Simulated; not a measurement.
Isoelectronic series with 5 electrons, each ion in its NIST ground configuration. Method: Dirac Kohn-Sham, PBEsol, spin-unpolarised, spherical densities, point nucleus; open shells fill j = l - 1/2 first; computed with a radial shooting solver on a logarithmic mesh with Libxc functionals. Total energies (hartree) and mean radii <r> (bohr) (* marks an orbital that is empty in some or all of the ions):

ion     configuration  E (hartree)  3s1/2*   2p3/2*    2p1/2    2s1/2    1s1/2
Sb46+    [He] 2s2 2p1  -3591.64682  0.2691   0.1017  0.09683   0.1159  0.02832
Pr54+    [He] 2s2 2p1   -4897.8066  0.2276  0.08693  0.08126  0.09781  0.02401
Ho62+    [He] 2s2 2p1   -6446.7248  0.1960  0.07577  0.06926  0.08387  0.02067
Re70+    [He] 2s2 2p1   -8265.8758  0.1708  0.06703  0.05963  0.07270  0.01798
Bi78+    [He] 2s2 2p1  -10392.8185  0.1502  0.05998  0.05163  0.06346  0.01574
Pa86+    [He] 2s2 2p1  -12880.4236  0.1327  0.05416  0.04478  0.05559  0.01382
Es94+    [He] 2s2 2p1  -15806.4300  0.1177  0.04926  0.03877  0.04870  0.01213
Bh102+   [He] 2s2 2p1  -19292.7144  0.1043  0.04508  0.03332  0.04252  0.01060

Cost: 8 timed runs behind this took 0.04 to 0.05 s of wall time each (median 0.04 s), on one thread (processor not recorded).
